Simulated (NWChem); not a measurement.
```json
[
 {"": "A", "SMILES": "C1COC1", "formula": "C3H6O", "geometry optimised at": "PBE0/def2-SVP"},
 {"": "B", "SMILES": "C=C1CCC1", "formula": "C5H8", "geometry optimised at": "PBE0/def2-SVP"},
 {"": "C", "SMILES": "CCCC#N", "formula": "C4H7N", "geometry optimised at": "PBE0/def2-SVP"},
 {"": "D", "SMILES": "C/C=C\\C", "formula": "C4H8", "geometry optimised at": "PBE0/def2-SVP"}
]
```

Problem. Rank by dipole moment, lowest first, as NWChem gives it at B3LYP/6-31+G*. Flexible species stand in one conformer each, which need not be the lowest.

Solution. D (0.24 D), B (0.62 D), A (2.13 D), C (4.28 D)
